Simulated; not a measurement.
A set of 12 reactions (redistribution), with CCSD(T)/CBS values in kJ/mol:

```tsv
reaction	ΔE
`C[CH]([SiH3])[GeH3]` + `CN[SiH3]` → `[SiH3]N[SiH3]` + `C[CH](C)[GeH3]`	-96.6
`C[Si@H](O)[Si@H](O)F` + `[OH][SbH2]` → `C[SiH](O)[SbH2]` + `O[SiH](O)F`	-179.0
`C[NH][GaH][CH3]` + `C[BH][InH2]` → `C[BH][GaH][CH3]` + `C[NH][InH2]`	38.0
`C/N=C\[Se]C` + `[SiH3][AsH2]` → `C[Se][AsH2]` + `C/N=C\[SiH3]`	3.9
`C[Si@H](O)[Si@H](O)F` + `O[SiH2]N[Si](O)(O)O` → `C[SiH](O)[Si](O)(O)O` + `O[SiH2]N[SiH](O)F`	2.8
`[OH][Al]([Cl])[Br]` + `[GaH3]` → `[OH][AlH][Cl]` + `[GaH2][Br]`	9.9
`CCBO` + `[NH2][Ge][O][SiH3]` → `CCB(O)O[SiH3]` + `[NH2][GeH]`	-34.7
`F[SiH2]N[SiH2]Cl` + `BC1CO1` → `F[SiH2]C1CO1` + `BN[SiH2]Cl`	-39.6
`[NH2][Ga]([NH2])[Cl]` + `[NH2][Cd][Cl]` → `[NH2][Ga]([NH2])[NH2]` + `[Cl][Cd][Cl]`	-35.3
`[NH2][SnH2][Cl]` + `[OH][Ga]([Br])[Br]` → `[NH2][SnH2][Br]` + `[OH][Ga]([Cl])[Br]`	5.0
`[SiH3][O][AlH][Br]` + `C[NH][SnH2][OH]` → `[OH][SnH2][NH][SiH3]` + `C[O][AlH][Br]`	63.1
`S[Si]S` + `N[SiH](O)F` → `N[Si]S` + `O[SiH](F)S`	5.4
```

Gas-phase electronic energies from the program, PBE0-D4/def2-TZVP geometries. CBS: MP2 limit from def2 TZ/QZ plus the TZ coupled-cluster correction, frozen cores. This one scheme is used for every species. Double bonds are as drawn, so ΔE can hold a change between cis and trans. Functionals use def2-TZVPP. B3LYP here is the variant with VWN-RPA as its local correlation; programs differ in this. Elements past krypton have def2 core potentials. For As, Br, Cd, Ga, Ge, In, Sb, Se, Sn outer-core shells are correlated without core-valence functions, which leaves a few kJ/mol of doubt a bond. Scalar relativity is left out up to krypton. Each species was taken in one conformer, which may not be the lowest.

Question: Give the mean, mean absolute and largest difference (level minus CCSD(T)/CBS, kJ/mol) for: r2SCAN-D4, PBE0-D4, B3LYP-D4, ωB97X-V, ωB97M-V, B2PLYP, PBE, r2SCAN, B3LYP, CCSD/def2-TZVPP, HF/def2-QZVPP, SCS-MP2/def2-QZVPP, HF/CBS(def2), MP2/CBS(def2). (An estimate is asked.)

Answer: Computed: 
| level | mean | mean absolute | largest |
| --- | --- | --- | --- |
| r2SCAN-D4 | 2.4 | 3.4 | 11.2 |
| PBE0-D4 | 1.4 | 3.7 | 8.6 |
| B3LYP-D4 | 1.4 | 3.2 | 11.0 |
| ωB97X-V | 0.8 | 3.4 | 11.9 |
| ωB97M-V | -0.1 | 2.5 | 4.8 |
| B2PLYP | 1.1 | 2.5 | 9.7 |
| PBE | 3.2 | 7.3 | 22.4 |
| r2SCAN | 2.4 | 3.2 | 11.3 |
| B3LYP | 0.9 | 3.9 | 12.3 |
| CCSD/def2-TZVPP | 0.2 | 2.3 | 6.0 |
| HF/def2-QZVPP | -3.8 | 6.6 | -18.7 |
| SCS-MP2/def2-QZVPP | 0.9 | 2.3 | 6.2 |
| HF/CBS(def2) | -3.7 | 6.6 | -18.8 |
| MP2/CBS(def2) | 0.7 | 3.3 | -10.8 |

The largest T1 diagnostic in the set is 0.016, for `C[NH][InH2]` (customary mark 0.02).

CCSD(T)/CBS is a level of theory with its own doubt, and the functionals carry their triple-zeta basis error, so these figures describe this set and don't rank the functionals.

Wall-clock times of runs on species here (3 to 15 atoms): PBE0-D4/def2-TZVPP single point (47 runs), 0.75 to 22 s each on 2 to 4 threads, plus one NVIDIA H100 GPU for 5 of the runs; B97M-V/def2-TZVPP single point (35 runs), 1.9 to 25 s each on 2 to 4 threads; CCSD(T)/def2-QZVPP single point (11 runs), 5 s to 11 min each on 2 to 4 threads, plus one NVIDIA H100 GPU for 6 of the runs; PBE0-D4/def2-TZVP vibrational analysis (35 runs), 10 s to 12 min each on 2 to 4 threads, plus one NVIDIA H100 GPU for one of the runs. They ran on various AMD EPYC, Arm Neoverse and Intel Xeon processors (where recorded). Some hosts and some GPUs were shared with other jobs. The program was a development build.
